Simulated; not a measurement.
disilylmethane (CH₈Si₂), singlet, at a GFN2-xTB geometry; CCSD/STO-3G run with an electronic-structure code.

A correct input:

Input for the program:
Input:
```yaml
crystal:
  periodic: [false, false, false]
  atoms:
    - {symbol: Si, position_ang: [1.46950070, 0.67524300, -0.00431472]}
    - {symbol: C, position_ang: [0.24995850, -0.77336248, -0.14074454]}
    - {symbol: Si, position_ang: [-1.58286457, -0.32449931, 0.06814671]}
    - {symbol: H, position_ang: [2.83970087, 0.18299439, -0.18517777]}
    - {symbol: H, position_ang: [1.18101404, 1.66895244, -1.04054280]}
    - {symbol: H, position_ang: [1.35867644, 1.29737643, 1.31671504]}
    - {symbol: H, position_ang: [0.51380546, -1.52489859, 0.60468436]}
    - {symbol: H, position_ang: [0.38453397, -1.25453083, -1.11051382]}
    - {symbol: H, position_ang: [-1.98252766, 0.63279647, -0.96544211]}
    - {symbol: H, position_ang: [-1.80486526, 0.26122046, 1.39181573]}
    - {symbol: H, position_ang: [-2.40299462, -1.53414758, -0.06071914]}
basis:
  gaussian:
    orbitals: STO-3G
magnetization: {spin_polarized: false}
correlation: {method: ccsd}
```

It converges to -613.47681 Eh.

Edit:
```diff
     orbitals: STO-3G
-magnetization: {spin_polarized: false}
+total_charge: 1
 correlation: {method: ccsd}
```

**Question.** Predict the outcome of the edited job.

**Answer.** The charge was typed as 1. The run ends without an error, but with the wrong result: -613.16346 Eh against -613.47681 Eh for the correct input (196.6 kcal/mol). Signs: <S^2> 0.75 in place of 0.00.

Edit:
```diff
 magnetization: {spin_polarized: false}
-correlation: {method: ccsd}
+correlation: {method: "DLPNO-CCSD(T)"}
```

**Question.** What does the program do after this edit?

**Answer.** The method is typed in another program's spelling. The program stops before any SCF cycle: `Error: YAML parse error: error: line 19 column 23: unknown variant 'DLPNO-CCSD(T)', expected one of mp2, rpa, ccsd, ccsd_t, bccd, bccd_t, ccsdt, ccsdt_q, ccsdt_q_b, ccsdtq, fci, sc_nevpt2, fic_nevpt4_sd, fic_mrcisd_q, fic_mrcisd_q_relaxed`.

Edit:
```diff
 correlation: {method: ccsd}
+total_charge: 0.5
```

**Question.** What does the program do after this edit?

**Answer.** The charge isn't a whole number. The program stops before any SCF cycle: `Error: invalid value for 'total_charge': a molecule in open space takes a whole number`.
